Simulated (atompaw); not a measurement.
# What the settings do to the PAW (atompaw) potential of antimony (Sb)

Base potential:

antimony, PAW, made with atompaw 4.2.0.5 (PBEsol, scalar-relativistic). Core [Ar] 3d10, reference 4s2 4p6 4d10 5s2 5p3. Waves: 4s (bound): rc 1.50 bohr; 5s (bound): rc 1.60 bohr; 4p (bound): rc 1.10 bohr; 5p (bound): rc 1.60 bohr; 4d (bound): rc 1.60 bohr; 4d channel at -2.05 Ry: rc 1.25 bohr. Local part: bessel scheme, radius 1.10 bohr. Core correction: smooth core density matched at 1.00 bohr. Augmentation charge: gaussian compensation charge, radius 1.20 bohr; PAW radius 1.60 bohr; waves and projectors: custom polynom vanderbiltortho.

All-electron outer shells of the reference configuration (PBEsol, scalar-relativistic, ld1.x):

```tsv
shell	level (eV)	outermost node (bohr)	outermost maximum (bohr)
3p	-750.06	0.13	0.29
3d	-515.82	–	0.24
4s	-148.62	0.39	0.73
4p	-101.63	0.39	0.76
4d	-33.45	0.38	0.84
5s	-12.88	0.95	1.90
5p	-4.84	1.04	2.35
```

Cutoffs, loose and tight: the cutoffs (Ry, on a coarse ladder) from which the occupation-weighted sum of valence levels, in a spherical-Bessel basis at the reference potential, stays within 10 and 1 mRy of its value at 400 Ry. They see the waves, projectors and local potential, not the compensation charge or the core. A dash means not determined.

| change | outcome | cutoff, loose | cutoff, tight | bound ghosts |
| --- | --- | --- | --- | --- |
| base | generated | 80 Ry | 110 Ry | none |
| core correction smooth core density matched at 0.66 bohr | generated | 80 Ry | 110 Ry | none |
| wave 4s (bound): rc 1.50 bohr becomes 4s (bound): rc 1.46 bohr | generated | 80 Ry | 110 Ry | none |
| wave 4d channel at -2.05 Ry: rc 1.25 bohr becomes 4d channel at -2.18 Ry: rc 1.25 bohr | failed: atompaw: The overlap operator has at least one negative eigenvalue! | – | – | – |
| augmentation gaussian compensation charge, radius 0.90 bohr; PAW radius 1.60 bohr; waves and projectors: custom polynom vanderbiltortho | generated | 80 Ry | 110 Ry | none |
| all radii scaled by about 0.89 (s 1.34, p 0.98, d 1.42 bohr); local potential bessel scheme, radius 0.98 bohr; augmentation gaussian compensation charge, radius 1.06 bohr; PAW radius 1.42 bohr; waves and projectors: custom polynom vanderbiltortho; core correction smooth core density matched at 0.88 bohr | failed: atompaw: The overlap operator has at least one negative eigenvalue! | – | – | – |

Task: What comes out with this change to the base: wave 4p (bound): rc 1.10 bohr becomes 4p (bound): rc 1.42 bohr?

Result: outcome: generated; cutoff, loose: 70 Ry; cutoff, tight: 110 Ry; bound ghosts: none.

Task: What comes out with this change to the base: core [Kr] 4d10, valence charge 5; reference 5s2 5p3; waves now 5s (bound): rc 2.00 bohr; 5s channel at 3.4 Ry: rc 2.00 bohr; 5p (bound): rc 2.10 bohr; 5p channel at 2.05 Ry: rc 2.10 bohr; local potential bessel scheme, radius 2.00 bohr; core correction smooth core density matched at 1.45 bohr; augmentation gaussian compensation charge, radius 2.00 bohr; PAW radius 2.10 bohr; waves and projectors: custom polynom vanderbiltortho?

Result: outcome: generated; cutoff, loose: 15 Ry; cutoff, tight: 25 Ry; bound ghosts: none.

Run times: 8 timed runs behind this (2 unconverged or failed) lasted 2.3 to 2.8 s of wall time each (median 2.7 s), on one thread (processor not recorded).
